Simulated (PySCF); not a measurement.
Match the calculated data to a structure.

All candidates are C4H11BO2.

| technique | computed result |
| --- | --- |
| 13C NMR | chemical shifts (computed TMS as zero) by class: 51.6 (2 C), 9.5 (1 C), 7.3 (1 C) ppm [GIAO PBE0/pcSseg-1] |
| Rotational structure | rotational constants A, B, C: 2.622, 2.311, 1.267 GHz [PBE0-D3(BJ)/def2-SVP] |
| XPS | B1s 196.5, C1s 289.9, C1s 290.2, C1s 292.4 (×2), O1s 538.3 (×2) eV [ΔSCF SCAN, pcX-2 on the ionised atom, pcseg-1 elsewhere, spin-free X2C] |
| 1H NMR | chemical shifts (computed TMS as zero) by class: 3.56 (6 H), 0.92 (3 H), 0.56 (2 H) ppm [GIAO PBE0/pcSseg-1] |
| Valence photoelectron | vertical ionisation energy: 10.37 eV [ΔSCF CAM-B3LYP/def2-SVPD] |
| Triplet | lowest triplet excitation (Tamm–Dancoff): 7.48 eV [TDA CAM-B3LYP/def2-SVPD] |

Electronic properties: PySCF, gas phase, density fitting. Levels stand in brackets. Geometry: PBE0-D3(BJ)/def2-SVP, one conformer, isolated molecule. Each NMR value is the plain mean over a class of atoms that symmetry, rotation or inversion makes alike.

Problem. Which candidate is it?
A. `CCCOB(C)O`
B. `CCB(OC)OC`
C. `CC[C@H](C)B(O)O`
D. `CB(O)OC(C)C`

Solution. B. It is `CCB(OC)OC`. Numbering: `[CH3:1][CH2:2][B:3]([O:4][CH3:5])[O:6][CH3:7]`. 4 carbons fall into 3 classes; from least to most shielded: methoxy carbon [C5/C7] (51.6 ppm, 2 C), methyl carbon [C1] (9.5 ppm), sp3 carbon bound to boron [C2] (7.3 ppm). Hydrogen classes from least to most shielded: 6 H on 2 methoxy carbons, C5/C7 (3.56 ppm, a mean of values up to 0.9 ppm apart in this geometry), 3 H on a methyl carbon, C1 (0.92 ppm), 2 H on an sp3 carbon bound to boron, C2 (0.56 ppm). The core levels belong to: B1s 196.5 eV, three-coordinate boron [B3]; C1s 289.9 eV, sp3 carbon bound to boron [C2]; C1s 290.2 eV, methyl carbon [C1]; C1s 292.4 eV, methoxy carbon [C5/C7]; O1s 538.3 eV, boron-bound oxygen [O4/O6]. One atom of each topological class was ionised and stands for its class. The first electron is taken from the HOMO, whose largest Löwdin shares are 0.36 on a boron-bound oxygen, 0.27 on a boron-bound oxygen, 0.09 on a methoxy carbon and 0.07 on a methoxy carbon. By its constants the optimised geometry is an asymmetric top.

The others, at the same levels:
- `CB(O)OC(C)C` fails: its computed 13C shifts are 65.3 (1 C), 25.4 (2 C), -1.1 (1 C) ppm, core binding energies are B1s 196.8, C1s 290.1, C1s 290.4 (×2), C1s 291.9, O1s 537.9, O1s 538.9 eV and 1H shifts are 4.43 (1 H), 3.44 (1 H), 1.19 (6 H), 0.15 (3 H) ppm.
- `CC[C@H](C)B(O)O` fails: it has 4 carbon classes against 3; its computed 13C shifts are 30.5 (1 C), 28.0 (1 C), 19.3 (1 C), 16.8 (1 C) ppm, core binding energies are B1s 197.0, C1s 289.9, C1s 290.3, C1s 290.4, C1s 290.4, O1s 539.0 (×2) eV and 1H shifts are 3.60 (2 H), 1.46 (1 H), 1.12 (1 H), 1.04 (3 H), 0.90 (3 H), 0.16 (1 H) ppm.
- `CCCOB(C)O` fails: it has 4 carbon classes against 3; its computed 13C shifts are 68.9 (1 C), 27.6 (1 C), 10.9 (1 C), -4.0 (1 C) ppm, core binding energies are B1s 196.9, C1s 290.1, C1s 290.7, C1s 290.8, C1s 292.2, O1s 538.3, O1s 538.7 eV and 1H shifts are 3.64 (1 H), 3.40 (2 H), 1.57 (2 H), 0.87 (3 H), 0.28 (3 H) ppm.

Each candidate is one conformer, not necessarily the lowest. Dipoles, sizes and rotational constants follow the conformer. The torsions of the flexible species, by atom-mapped SMILES:
- `[CH3:1][CH2:2][B:3]([O:4][CH3:5])[O:6][CH3:7]`: C1–C2–B3–O4 179°, C2–B3–O4–C5 0°, C2–B3–O6–C7 -179°
- `[CH3:1][B:2]([OH:3])[O:4][CH:5]([CH3:6])[CH3:7]`: C1–B2–O4–C5 -179°, B2–O4–C5–C6 152°, H–O3–B2–C1 1°
- `[CH3:1][CH2:2][C@H:3]([CH3:4])[B:5]([OH:6])[OH:7]`: C1–C2–C3–C4 -178°, C2–C3–B5–O6 -129°, H–O6–B5–C3 2°, H–O7–B5–C3 179°
- `[CH3:1][CH2:2][CH2:3][O:4][B:5]([CH3:6])[OH:7]`: C1–C2–C3–O4 176°, C2–C3–O4–B5 173°, C3–O4–B5–C6 -1°, H–O7–B5–O4 1°

Time and hardware: 10 timed runs behind this (inputs of 18 atoms) needed 18 s to 9.1 min of wall time each (median 70 s), on one thread of various Arm Neoverse processors (where recorded). Among them: PBE0/pcSseg-1 NMR shielding (4 runs), 18 to 47 s each; PBE0-D3(BJ)/def2-SVP geometry optimisation, 95 s; TDDFT CAM-B3LYP/def2-SVPD, 9.1 min. The times give a sense of scale, and aren't a controlled comparison. Some hosts were shared, so the times are rough.
